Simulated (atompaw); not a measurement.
americium: PAW (atompaw) pseudisation with PBE, scalar-relativistic reference atom.

atompaw 4.2.0.5 was run on this input:

```
Am 95
GGA-PBE scalarrelativistic loggrid 2001 logderivrange -6 5 276
7 7 6 5 0 0
7 1 0
6 2 0
5 3 7
0 0 0
c
c
c
c
c
v
v
c
c
c
c
v
v
c
c
c
v
c
v
3
3.00 2.30 2.70 2.10
n
n
y
0.25
n
y
4.05
n
custom rrkj gramschmidtortho sinc
4 -0.5 troulliermartins
2.55
2.55
2.40
3.00
3.00
3.00
3.00
1.60
PWSCFOUT
UPFDX 0.0125d0 UPFXMIN -7.d0 UPFZMESH 95.d0
END
```

Command:

```bash
atompaw < Am.input > Am.log
```

Output (summary file):

```
[... start of the log left out ...]
         rc =    3.0057298732637454
        irc =         1529
   rc_shape =    2.3078720049470656
    rc_vloc =    2.7080622393161145
    rc_core =    2.1084288901096806
   Vloc: Norm-conserving Troullier-Martins with l= 4;e=  -5.0000E-01
   Projector type: RRKJ pseudization + Gram-Schmidt ortho.
   Sinc^2 compensation charge shape zeroed at   2.3079E+00

 Number of basis functions     8
 No.   n  nodes  l      Energy         Cp coeff         Occ
  1    6    5    0   -0.3735538E+01  0.1000000E+01  0.2000000E+01
  2    7    6    0   -0.2849627E+00 -0.1381051E+00  0.2000000E+01
  3    6    4    1   -0.1680142E+01  0.1000000E+01  0.6000000E+01
  4    7    5    1   -0.6884362E-01 -0.2214228E+00  0.0000000E+00
  5    6    3    2   -0.8640120E-01  0.1000000E+01  0.0000000E+00
  6  999    4    2    0.2500000E+00  0.6389873E-02  0.0000000E+00
  7    5    1    3   -0.1859194E+00  0.1000000E+01  0.7000000E+01
  8  999    2    3    0.4050000E+01  0.1035353E+01  0.0000000E+00

 Eigenvalues of overlap operator (in the basis of projectors):
    1       -1.38409261E-02
    2        2.98039139E-02
    3        1.09903885E-01
    4        1.56204919E-01
    5        9.06505194E-01
    6        4.80979297E+00
    7        2.27180949E+01
    8        5.94446317E+01

The overlap operator has at least one negative eigenvalue!
It might be not positive definite...
Program is stopping.
This probably means that your projectors are too similar
or that your PAW basis is incomplete.
Advice: try to change your input parameters (f.i. : reference energies).
```

The run stopped because the overlap operator built from these waves and projectors is not positive definite.

The run took about 15 s on one core of a shared server CPU.
